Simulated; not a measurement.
Relaxation of BH₇NOPSiTe (13 atoms, charge 0, multiplicity 1), to a largest force component of 0.015 eV/Å in at most 40 steps.

These are results of RKS BLYP/def2-SVP, not measurements.

```xyz
13
Properties=species:S:1:pos:R:3:forces:R:3
N -1.170 -1.087 1.510 -0.21 1.63 0.00
P -2.072 0.537 1.525 1.05 -0.44 0.30
Te -1.870 0.921 -0.940 -0.05 0.27 -0.68
B 0.447 0.890 -0.804 -0.79 2.63 0.77
O 1.106 2.082 -0.454 -0.77 -1.56 0.26
Si 1.338 -0.740 -1.200 0.83 -1.65 0.02
H -1.011 -1.302 2.497 -0.01 -0.51 0.42
H -1.857 -1.725 1.114 -0.30 -0.67 0.06
H -0.875 1.312 1.921 -0.46 -0.26 -0.04
H 1.278 2.548 -1.274 0.30 0.94 -0.64
H 0.915 -1.816 -0.247 -0.02 -0.09 -0.05
H 2.801 -0.509 -1.041 0.39 -0.16 -0.17
H 0.991 -1.146 -2.592 0.03 -0.12 -0.26
```

Where does it end, and by what steps?

The run ended unconverged. After 39 steps the energy has fallen by 1.512 eV; H7 moved furthest, 1.67 Å.

```
step  energy less start (eV)  largest force component (eV/Å)  accepted
   0                  0.0000                           2.626       yes
   2                 -0.4380                           2.013       yes
   4                 -0.8897                           1.299       yes
   6                 -1.0984                           0.761       yes
   8                 -1.1798                           0.641       yes
  10                 -1.2410                           0.431       yes
  12                 -1.3733                           0.245       yes
  14                 -1.3864                           0.300       yes
  16                 -1.4016                           0.209       yes
  18                 -1.4090                           0.269       yes
  20                 -1.4214                           0.392       yes
  22                 -1.4267                           0.362       yes
  24                 -1.4546                           0.414       yes
  26                 -1.4750                           0.325       yes
  28                 -1.4910                           0.341       yes
  30                 -1.5004                           0.181       yes
  32                 -1.5064                           0.111       yes
  34                 -1.5103                           0.076       yes
  36                 -1.5111                           0.078       yes
  38                 -1.5109                           0.058        no
  39                 -1.5117                           0.027       yes
```

```xyz
13
Properties=species:S:1:pos:R:3
N -1.739 -1.438 1.363
P -1.788 0.191 1.905
Te -1.379 1.921 -0.086
B 0.552 1.284 -0.988
O 1.179 2.100 -1.889
Si 1.429 -0.533 -0.661
H -0.898 -1.819 0.915
H -2.596 -1.790 0.923
H -0.413 0.233 2.320
H 0.729 2.955 -2.049
H 1.210 -1.041 0.741
H 2.914 -0.530 -0.906
H 0.821 -1.568 -1.573
```

Time of the run: 3 min on 2 threads of Arm Neoverse V1, on a shared host, peak memory 0.23 GiB.
